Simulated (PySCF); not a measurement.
Molecule: SMILES Oc1ccccc1F, C₆H₅FO.

Structure with atom numbers: `[OH:1][c:2]1[cH:3][cH:4][cH:5][cH:6][c:7]1[F:8]`. Hydrogens are named by the atom that carries them.

Geometry PBE0-D3(BJ)/def2-SVP throughout; GIAO in PySCF 2.14.0 with density-fitted response routines, gas phase, one conformer, non-relativistic; equivalent atoms averaged; functional PBE0.

For orientation, IGLO-III gives these shifts δ (against H2O, TMS, CFCl3 at the same level): O1 94.1, C2 154.4, C5 126.4, C6 122.2, F8 -155.6, H(C4) 7.22, H(C6) 7.19, H(C5) 6.95, H(O1) 4.77 ppm.

A run gave: O1 94.9, C2 151.2, C5 123.4, C6 119.2, F8 -154.4, H(C4) 7.24, H(C6) 7.18, H(C5) 6.97, H(O1) 4.58 ppm (shifts δ (against H2O, TMS, CFCl3 at the same level)).

Which basis set was used in that run?
A. cc-pVTZ
B. cc-pVDZ
C. def2-TZVP
D. pcSseg-0

## Answers

C. H(O1) tells them apart best: def2-TZVP gives 4.58, cc-pVTZ gives 4.82, cc-pVDZ gives 4.07, pcSseg-0 gives 4.07 ppm.

Timing: 5 timed runs behind this (inputs of 13 atoms) took 6.7 to 50 s of wall time each (median 40 s), on one thread (processor not recorded). Among them: PBE0/pcSseg-0 NMR shielding, 6.7 s; PBE0/IGLO-III NMR shielding, 50 s. Each time covers all that its run computed.
